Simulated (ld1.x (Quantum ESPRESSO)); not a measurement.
**Logarithmic derivatives: magnesium, ultrasoft**

* Element: magnesium (Mg)
* Generator: ld1.x (Quantum ESPRESSO) 7.5
* Type: ultrasoft
* Functional: PBE
* Relativity: non-relativistic
* Frozen core: [He]
* Valence charge: 10
* Reference configuration: 2s2 2p6 3s2 3p0
* Partial waves: 2s (bound): rcut 0.95, rcutus 1.15 bohr; 3s (bound): rcut 0.95, rcutus 1.15 bohr; 2p (bound): rcut 1.25, rcutus 1.55 bohr; 3p (bound, empty): rcut 1.25, rcutus 1.55 bohr
* Local potential: all-electron potential smoothed inside 1.50 bohr (lloc = -2)
* Core correction: none
* Augmentation charge: PSQ, inside the norm-conserving radii

The phase is arctan(r·u′/u) with u = r·R(r), unwrapped; energies in Ry, scanned from -8 to 5 Ry. A pole is an energy at which the radial function vanishes at the test radius. The pseudo phase is shifted by a multiple of π to meet the all-electron one at the reference energy, and phase errors are pseudo minus all-electron; the curves can meet again beyond the range given. Levels narrower than the energy grid can be missing from the lists of poles.

```tsv
channel	radius (bohr)	reference energy (Ry)	poles, all-electron	poles, pseudo	unbroken range about the reference energy with phases within 0.05 rad	phase error 1 Ry above the reference energy (rad)
s	1.71	-0.35	-5.68	-5.68	the whole range	+0.000
p	1.71	-0.10	-3.21	-3.21	the whole range	+0.001
```

Phases in the p channel:

| E (Ry) | all-electron | pseudo |
| --- | --- | --- |
| -8.00 | 1.348 | 1.349 |
| -7.76 | 1.344 | 1.344 |
| -7.52 | 1.339 | 1.340 |
| -7.28 | 1.335 | 1.335 |
| -7.04 | 1.329 | 1.329 |
| -6.80 | 1.323 | 1.324 |
| -6.56 | 1.317 | 1.317 |
| -6.32 | 1.310 | 1.310 |
| -6.08 | 1.302 | 1.302 |
| -5.84 | 1.293 | 1.293 |
| -5.60 | 1.283 | 1.283 |
| -5.36 | 1.271 | 1.271 |
| -5.12 | 1.256 | 1.256 |
| -4.88 | 1.237 | 1.237 |
| -4.64 | 1.212 | 1.212 |
| -4.40 | 1.174 | 1.174 |
| -4.16 | 1.111 | 1.111 |
| -3.92 | 0.970 | 0.970 |
| -3.68 | 0.401 | 0.402 |
| -3.44 | -1.197 | -1.197 |
| -3.20 | -1.577 | -1.576 |
| -2.96 | -1.692 | -1.692 |
| -2.72 | -1.751 | -1.751 |
| -2.48 | -1.790 | -1.789 |
| -2.24 | -1.819 | -1.819 |
| -2.00 | -1.845 | -1.845 |
| -1.76 | -1.869 | -1.868 |
| -1.52 | -1.892 | -1.891 |
| -1.28 | -1.915 | -1.915 |
| -1.04 | -1.940 | -1.940 |
| -0.80 | -1.967 | -1.967 |
| -0.56 | -1.996 | -1.996 |
| -0.32 | -2.030 | -2.030 |
| -0.08 | -2.069 | -2.069 |
| 0.16 | -2.114 | -2.114 |
| 0.40 | -2.168 | -2.168 |
| 0.64 | -2.233 | -2.233 |
| 0.88 | -2.314 | -2.314 |
| 1.12 | -2.416 | -2.415 |
| 1.36 | -2.546 | -2.544 |
| 1.60 | -2.709 | -2.706 |
| 1.84 | -2.912 | -2.906 |
| 2.08 | -3.146 | -3.138 |
| 2.32 | -3.394 | -3.382 |
| 2.56 | -3.626 | -3.613 |
| 2.80 | -3.824 | -3.811 |
| 3.04 | -3.984 | -3.971 |
| 3.28 | -4.110 | -4.097 |
| 3.52 | -4.209 | -4.197 |
| 3.76 | -4.287 | -4.276 |
| 4.00 | -4.351 | -4.340 |
| 4.24 | -4.403 | -4.392 |
| 4.48 | -4.447 | -4.436 |
| 4.72 | -4.484 | -4.473 |
| 4.96 | -4.516 | -4.505 |

Cost: the calculation behind this took 1.4 s of wall time on one thread (processor not recorded).
